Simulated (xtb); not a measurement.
xtb input (GFN1-xTB):

```bash
xtb mol.xyz --gfn 1 --opt tight --chrg 0 --uhf 0
```
mol.xyz:
```
2

Li    -0.00000000    -0.00000000    -2.26434073
I      0.00000000     0.00000000     0.12817023
```

Output:

```
           -------------------------------------------------
          |                Calculation Setup                |
           -------------------------------------------------

           -------------------------------------------------
          |                 G F N 1 - x T B                 |
           -------------------------------------------------

        Reference                      10.1021/acs.jctc.7b00118
      * Hamiltonian:
        H0-scaling (s, p, d)           1.850000    2.250000    2.000000
        zeta-weighting                 0.000000
      * Dispersion:
        s8                             2.400000
        a1                             0.630000
        a2                             5.000000
        s9                             0.000000
      * Repulsion:
        kExp                           1.500000
        rExp                           1.000000
      * Coulomb:
        alpha                          2.000000
        third order                    atomic
        anisotropic                    false
      * Halogen bond correction:
        rad-scale                      1.300000
        damping                        0.440000

          ...................................................
          :                      SETUP                      :
          :.................................................:
          :  # basis functions                  14          :
          :  # atomic orbitals                  13          :
          :  # shells                            5          :
          :  # electrons                         8          :
          :  # halogen bonds                     0          :
          :  max. iterations                   250          :
          :  Hamiltonian                  GFN1-xTB          :
          :  restarted?                      false          :
          :  GBSA solvation                  false          :
          :  PC potential                    false          :
          :  electronic temp.          300.0000000     K    :
          :  accuracy                    1.0000000          :
          :  -> integral cutoff          0.2500000E+02      :
          :  -> integral neglect         0.1000000E-07      :
          :  -> SCF convergence          0.1000000E-05 Eh   :
          :  -> wf. convergence          0.2000000E-04 e    :
          :  Broyden damping             0.4000000          :
          :  net charge                          0          :
          :  unpaired electrons                  0          :
          ...................................................

 iter      E             dE          RMSdq      gap      omega  full diag
   1     -3.9685671 -0.396857E+01  0.393E+01    2.44       0.0  T
   2     -4.1596953 -0.191128E+00  0.179E+01    9.79       1.0  T
   3     -4.1996227 -0.399274E-01  0.124E+01    8.89       1.0  T
   4     -5.3938826 -0.119426E+01  0.514E+01    4.42       1.0  T
   5     -6.0827486 -0.688866E+00  0.549E+01    5.58       1.0  T
   6     -5.9760659  0.106683E+00  0.544E+01    5.40       1.0  T
   7     -4.2522621  0.172380E+01  0.905E+00    7.67       1.0  T
[...]
         7                         -0.1333304              -3.6281
         8                         -0.0307493              -0.8367
         9                         -0.0307493              -0.8367
       ...                                ...                  ...
        13                          0.2070722               5.6347
      -------------------------------------------------------------
                  HL-Gap            0.1573072 Eh            4.2805 eV
             Fermi-level           -0.3150723 Eh           -8.5736 eV

 SCC (total)                   0 d,  0 h,  0 min,  0.001 sec
 SCC setup                      ...        0 min,  0.000 sec (  4.013%)
 Dispersion                     ...        0 min,  0.000 sec (  1.050%)
 classical contributions        ...        0 min,  0.000 sec (  0.333%)
 integral evaluation            ...        0 min,  0.000 sec ( 39.979%)
 iterations                     ...        0 min,  0.000 sec ( 12.931%)
 molecular gradient             ...        0 min,  0.000 sec ( 36.480%)
 printout                       ...        0 min,  0.000 sec (  4.320%)

         :::::::::::::::::::::::::::::::::::::::::::::::::::::
         ::                     SUMMARY                     ::
         :::::::::::::::::::::::::::::::::::::::::::::::::::::
         :: total energy              -4.354648223010 Eh    ::
         :: gradient norm              0.000336171769 Eh/a0 ::
         :: HOMO-LUMO gap              4.280546481236 eV    ::
         ::.................................................::
         :: SCC energy                -4.372602353154 Eh    ::
         :: -> electrostatic           0.004594362710 Eh    ::
         :: repulsion energy           0.018248223451 Eh    ::
         :: dispersion energy         -0.000294093307 Eh    ::
         :: halogen bond corr.         0.000000000000 Eh    ::
         :: add. restraining           0.000000000000 Eh    ::
         :: total charge               0.000000000000 e     ::
         :::::::::::::::::::::::::::::::::::::::::::::::::::::

           -------------------------------------------------
          |                Property Printout                |
           -------------------------------------------------

    * Orbital Energies and Occupations

         #    Occupation            Energy/Eh            Energy/eV
      -------------------------------------------------------------
         1        2.0000           -0.8340379             -22.6953
         2        2.0000           -0.4001884             -10.8897
         3        2.0000           -0.3937259             -10.7138
         4        2.0000           -0.3937259             -10.7138 (HOMO)
         5                         -0.2364187              -6.4333 (LUMO)
         6                         -0.1333304              -3.6281
         7                         -0.1333304              -3.6281
         8                         -0.0307493              -0.8367
         9                         -0.0307493              -0.8367
        10                         -0.0247491              -0.6735
        11                          0.0240166               0.6535
        12                          0.0240166               0.6535
        13                          0.2070722               5.6347
      -------------------------------------------------------------
                  HL-Gap            0.1573072 Eh            4.2805 eV
             Fermi-level           -0.3150723 Eh           -8.5736 eV

  Mulliken/CM5 charges         n(s)   n(p)   n(d)
     1Li    0.15107  0.19797   0.303  0.546  0.000
     2I    -0.15107 -0.19797   1.969  5.187 -0.005

Wiberg/Mayer (AO) data.
largest (>0.10) Wiberg bond orders for each atom

 ---------------------------------------------------------------------------
     #   Z sym  total        # sym  WBO       # sym  WBO       # sym  WBO
 ---------------------------------------------------------------------------
     1   3 Li   1.471 --     2 I    1.471
     2  53 I    1.471 --     1 Li   1.471
 ---------------------------------------------------------------------------

Topologies differ in total number of bonds
Writing topology from bond orders to xtbtopo.mol

 dipole moment from electron density (au)
     X       Y       Z
  -0.0000  -0.0000  -1.6126  total (Debye):    4.099

           -------------------------------------------------
          |                Geometry Summary                 |
           -------------------------------------------------

      molecular mass/u    :      133.8445085
   center of mass at/Å    :        0.0000000       0.0000000      -0.0131359
  moments of inertia/u·Å² :        0.0000000E+00   0.3646343E+02   0.3646343E+02
rotational constants/cm⁻¹ :             Infinity   0.4623162E+00   0.4623162E+00

 * 1 selected distances

     #   Z          #   Z                                           value/Å
     0   0          0   0                                         0.0000000 (max)

 * 0 distinct bonds (by element types)

   Z      Z             #   av. dist./Å        max./Å        min./Å

optimized geometry written to: xtbopt.xyz

           -------------------------------------------------
          | TOTAL ENERGY               -4.354648223010 Eh   |
          | GRADIENT NORM               0.000336171769 Eh/α |
          | HOMO-LUMO GAP               4.280546481236 eV   |
           -------------------------------------------------
Note: The following floating-point exceptions are signalling: IEEE_DIVIDE_BY_ZERO IEEE_DENORMAL
normal termination of xtb

------------------------------------------------------------------------
------------------------------------------------------------------------
 total:
 SCF:
 ANC optimizer:
```
